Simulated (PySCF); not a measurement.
A side-by-side comparison of computed properties.

First species: C₅H₈F₃NO.
Structure used (PBE0-D3(BJ)/def2-SVP), in Å, numbered top down from 1:
```xyz
18
C5H8F3NO angstrom
C     -2.933    0.420    0.312
C     -1.798   -0.248   -0.438
C     -0.510   -0.278    0.363
O     -0.462   -0.067    1.556
N      0.604   -0.607   -0.365
C      1.907   -0.594    0.219
C      2.736    0.567   -0.284
F      3.962    0.539    0.237
F      2.184    1.741    0.012
F      2.862    0.512   -1.620
H     -3.866    0.376   -0.269
H     -3.096   -0.073    1.280
H     -2.703    1.475    0.519
H     -2.052   -1.295   -0.680
H     -1.609    0.247   -1.406
H      0.528   -0.696   -1.370
H      1.783   -0.494    1.307
H      2.469   -1.519    0.009
```

Second species: C3H11PSi2.
Atom-mapped SMILES: `[CH3:1][C@@H:2]1[SiH2:3][CH2:4][Si@H:5]1[PH2:6]` (hydrogens: H7, H8, H9 on C1; H10 on C2; H11, H12 on Si3; H13, H14 on C4; H15 on Si5; H16, H17 on P6)

Levels: CAM-B3LYP/def2-SVPD for dipole moment, HOMO energy, LUMO energy, HOMO–LUMO gap, static isotropic polarisability and electronic spatial extent ⟨r²⟩ about the centre of nuclear charge; TDDFT CAM-B3LYP/def2-SVPD for lowest singlet excitation; TDA CAM-B3LYP/def2-SVPD for lowest triplet excitation (Tamm–Dancoff); ΔSCF CAM-B3LYP/def2-SVPD for vertical ionisation energy; PBE0-D3(BJ)/def2-SVP for rotational constant A and rotational constant C. Geometries: PBE0-D3(BJ)/def2-SVP. Each species is one conformer at its optimised geometry, gas phase, non-relativistic unless stated. Electronic properties by PySCF.

Dipoles, sizes and rotational constants follow the conformer. The torsions of the flexible species, by atom-mapped SMILES:
- `[CH3:1][CH2:2][C:3](=[O:4])[NH:5][CH2:6][C:7]([F:8])([F:9])[F:10]`: C1–C2–C3–O4 15°, C2–C3–N5–C6 176°, C3–N5–C6–C7 -108°, N5–C6–C7–F8 -178°
- `[CH3:1][C@@H:2]1[SiH2:3][CH2:4][Si@H:5]1[PH2:6]`: H–P6–Si5–C4 -178°, H–P6–Si5–C4 -84°

```json
{"property": "dipole moment", "column X": "3.56 D", "column Y": "0.29 D"}
{"property": "HOMO energy", "column X": "-9.29 eV", "column Y": "-8.47 eV"}
{"property": "LUMO energy", "column X": "0.92 eV", "column Y": "0.79 eV"}
{"property": "HOMO–LUMO gap", "column X": "10.21 eV", "column Y": "9.26 eV"}
{"property": "lowest singlet excitation", "column X": "5.81 eV", "column Y": "6.05 eV"}
{"property": "lowest triplet excitation (Tamm–Dancoff)", "column X": "5.32 eV", "column Y": "5.57 eV"}
{"property": "static isotropic polarisability", "column X": "74.6 au", "column Y": "116.7 au"}
{"property": "vertical ionisation energy", "column X": "10.06 eV", "column Y": "9.08 eV"}
{"property": "electronic spatial extent ⟨r²⟩ about the centre of nuclear charge", "column X": "1879 bohr²", "column Y": "1322 bohr²"}
{"property": "rotational constant A", "column X": "3.060 GHz", "column Y": "2.731 GHz"}
{"property": "rotational constant C", "column X": "0.602 GHz", "column Y": "0.922 GHz"}
```

Problem. Which column belongs to which species?

Solution. Column X is the first species and column Y the second. The first has 18 atoms and 80 electrons, the second 17 and 72.

Problem. How does each property change from the first species to the second?

Solution. dipole moment -3.27 D; HOMO energy +0.82 eV; LUMO energy -0.13 eV; HOMO–LUMO gap -0.95 eV; lowest singlet excitation +0.24 eV; lowest triplet excitation (Tamm–Dancoff) +0.25 eV; static isotropic polarisability +42.1 au; vertical ionisation energy -0.98 eV; electronic spatial extent ⟨r²⟩ about the centre of nuclear charge -557 bohr²; rotational constant A -0.329 GHz; rotational constant C +0.320 GHz.

On the first: S1 lies 4.40 eV below the HOMO–LUMO gap; its leading configuration is HOMO→LUMO+1, weight 0.70. No computed singlet falls in the visible range (750 to 380 nm, 1.65 to 3.26 eV); S1 lies 2.55 eV above its blue end.

On the second: The vertical singlet–triplet gap S1 − T1 is 0.48 eV (TDDFT singlet less Tamm–Dancoff triplet; S1: HOMO→LUMO, weight 0.81; T1: HOMO→LUMO+1, weight 0.47). In wavenumbers S1 is 48800 cm⁻¹ (1 eV = 8065.54 cm⁻¹).

Wall time of the runs with 17 to 18 atoms in the input: PBE0-D3(BJ)/def2-SVP geometry optimisation (2 runs), 2 to 3.8 min each; TDDFT CAM-B3LYP/def2-SVPD (2 runs), 4.8 to 6.5 min each. They ran on one thread (processor not recorded). This isn't a like-for-like benchmark.
